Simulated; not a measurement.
Al(H)3(OMe2) (C2H9AlO), SMILES COC.[AlH3] (of its parts, which are bonded in the computed structure), neutral, multiplicity 1.

Coordinates come from a PBE0-D3(BJ)/def2-SVP optimisation.

Two levels are set side by side: PBE/def2-SVPD and PBE0/def2-SVPD. Energy differences of separate SCF runs at the same geometry; the states with an electron removed or added have multiplicity 2 and 2. Differences are taken from unrounded values.

| quantity | PBE |
|---|---|
| vertical ionisation energy (eV) | 9.28 |
| vertical singlet–triplet gap (eV) | 5.54 |

### Question
These are the PBE values. What does PBE0 give? (The exact figures need the calculation; the answer reports its results.)

### Answer

```tsv
quantity	PBE0	PBE minus PBE0
vertical ionisation energy (eV)	9.63	-0.35
vertical singlet–triplet gap (eV)	5.99	-0.44
```
